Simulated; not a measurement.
Atomisation energy: 7 cases among silicon compounds with O, N or halogens, in kcal/mol. Structures are relaxed separately at B3LYP-D3(BJ)/def2-TZVP, one conformer each, not searched for the lowest. Correlated levels leave the core frozen unless marked. UHF or UKS for open shells. No spin-orbit coupling. Non-relativistic. Atomisation energies are electronic, to ground-state atoms; the column to compare with has the core term from cc-pwCVTZ added, other frozen-core levels have none. The column to compare with is coupled cluster with the program, a level with limits of its own, on species with small T1 and stable references: CCSD(T)/CBS(aug-cc-pV(T+d)Z,aug-cc-pV(Q+d)Z). Basis-set limits of correlation are two-point, X^-3; Hartree-Fock from the larger set.

The cases are all of a share (7 cases) of this class's members that had been run, up to Cl and in the lowest spin state found, with this coupled-cluster level, T1 under 0.025 (0.045 for open shells), stable and nearly pure references and no caution of the program. Left out: atoms, ions and triplets as subjects, saddle points, species that the lists mark as multireference, runs with a caution of the program, species with a measured enthalpy of formation or without the core term. The levels beside PBE were drawn at random too.

```csv
species (SMILES),coupled cluster,difference of PBE/def2-TZVPD,difference of PBE-D3(BJ)/def2-TZVPD (unnamed code + dftd3),difference of r2SCAN-D4/def2-TZVPD (unnamed code + dftd4),difference of HSE06/def2-TZVPD,difference of CAM-B3LYP/def2-TZVPD,difference of wB97M-V/def2-TZVPD,"difference of RI-MP2/CBS(cc-pV(T+d)Z,cc-pV(Q+d)Z)"
C[SiH2]O[SiH3],1007.9,-18.5,-13.1,-7.6,-22.4,-5.5,-5.0,2.9
C[SiH](Cl)O[SiH3],1030.2,-17.4,-10.6,-6.7,-22.4,-11.3,-5.1,9.3
C=C[SiH2][SiH2]Cl,1002.7,-3.9,3.4,-2.2,-10.1,-10.5,-3.3,3.9
F[SiH2][SiH2]F,648.5,-13.2,-9.9,-6.9,-20.2,-5.9,-7.0,8.5
Cl[SiH2][SiH2]Cl,567.6,-12.8,-7.5,-1.9,-12.4,-12.3,-2.7,2.8
C=C[Si](F)(F)F [ethenyl(trifluoro)silane],968.4,1.8,5.8,-7.7,-17.5,-10.5,-9.4,27.2
C[Si](O)(O)O [trihydroxy(methyl)silane],1067.3,-5.2,-0.5,-10.6,-24.6,-12.1,-8.7,22.4
```

| level | mean signed difference | median signed difference | mean absolute difference |
|---|---|---|---|
| PBE/def2-TZVPD | -9.89 | -12.80 | 10.40 |
| PBE-D3(BJ)/def2-TZVPD (unnamed code + dftd3) | -4.63 | -7.50 | 7.26 |
| r2SCAN-D4/def2-TZVPD (unnamed code + dftd4) | -6.23 | -6.90 | 6.23 |
| HSE06/def2-TZVPD | -18.51 | -20.20 | 18.51 |
| CAM-B3LYP/def2-TZVPD | -9.73 | -10.50 | 9.73 |
| wB97M-V/def2-TZVPD | -5.89 | -5.10 | 5.89 |
| RI-MP2/CBS(cc-pV(T+d)Z,cc-pV(Q+d)Z) | 11.00 | 8.50 | 11.00 |

PBE lies above in 1 of 7 cases and within 1 kcal/mol in 0; its mean signed difference is -9.89, the median -12.80, the mean absolute difference 10.40, and the range -18.5 to 1.8 kcal/mol.
